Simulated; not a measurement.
C2H7FSi: structure from calculated spectroscopic constants

These gas-phase data were calculated for one isomer of C2H7FSi at PBE0-D3(BJ)/pcseg-1 (harmonic, unscaled wavenumbers; equilibrium rotational constants with average atomic masses):

```
rotational constants            : 6.055, 5.45, 3.367 GHz
all wavenumbers above 1500 cm⁻¹ : 3172, 3172, 3164, 3163, 3064, 3064, 2255
```

Candidates:

(1) `FCC[SiH3]`, a singlet
(2) `CC[SiH2]F`, a singlet
(3) `C[SiH](C)F`, a singlet

Assign the data to one candidate and say why.

Candidate (3). 1 mode lies between 2000 and 2380 cm⁻¹, one for each Si–H bond, while (1) has 3, (2) has 2.

The same quantities for all candidates:

|  | rotational constants (GHz) | wavenumbers above 1500 cm⁻¹ | E above the lowest, PBE0-D3(BJ)/pcseg-1 (kcal/mol) |
| --- | --- | --- | --- |
| (1) | 23.28, 2.212, 2.124 | 3141, 3118, 3073, 3067, 2261, 2247, 2244, 1510 | 58.4 |
| (2) | 10.01, 3.566, 2.975 | 3156, 3146, 3105, 3061, 3051, 2270, 2262 | 14.2 |
| (3) | 6.055, 5.45, 3.367 | 3172, 3172, 3164, 3163, 3064, 3064, 2255 | 0.0 |

Harmonic stretches to hydrogen usually lie a few per cent above observed fundamentals. Each candidate is one conformer. Programs: an electronic-structure code.

Time and hardware: 6 timed runs behind this (inputs of 11 atoms) needed 9 to 84 s of wall time each (median 46 s), on 2 threads of Arm Neoverse V2. Launch command: `dft run input.yaml --threads 2 --pin off --max-ram 4350MiB --events-out events.jsonl --progress --plain --runs-dir runs`. The hosts were shared, and the program was a development build.
